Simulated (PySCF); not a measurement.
Bonds: C1-S2, S2-C3, S2-Al4, Al4-C5, C5-N6. C1 carries H7, H8, H9; C3 carries H10, H11, H12; Al4 carries H13, H14; C5 carries H15; N6 carries H16.

Geometry: PBE0-D3(BJ)/def2-SVP; GIAO absolute shieldings from PySCF, gas phase, non-relativistic, averaged over equivalent atoms.

At PBE0/pcSseg-1 (166 basis functions, 21 s wall time on 1 thread of an Arm Neoverse V1, shared host):
| atoms | σ (ppm) |
| --- | --- |
| C5 | -37.7 |
| C1/C3 | 163.3 |
| S2 | 588.3 |
| Al4 | 432.5 |
| N6 | -219.6 |
| H16 | 18.62 |
| H15 | 21.30 |
| H13/H14 | 27.29 |
| H7/H8/H9/H10/H11/H12 | 29.26 |

Q: Predict the values at mPW1PW91/pcSseg-2 on the same geometry.

A: 
| atoms | σ at mPW1PW91/pcSseg-2 | change |
| --- | --- | --- |
| C5 | -45.2 | -7.5 |
| C1/C3 | 162.1 | -1.2 |
| S2 | 562.9 | -25.4 |
| Al4 | 430.5 | -2.0 |
| N6 | -211.4 | +8.2 |
| H16 | 19.14 | +0.52 |
| H15 | 21.29 | -0.01 |
| H13/H14 | 27.29 | +0.00 |
| H7/H8/H9/H10/H11/H12 | 29.25 | -0.01 |

The largest change is at S2 (sulfur bonded to 2 C, Al). Cost: 370 basis functions, 71 s wall time on 1 thread of an Arm Neoverse V1, shared host.
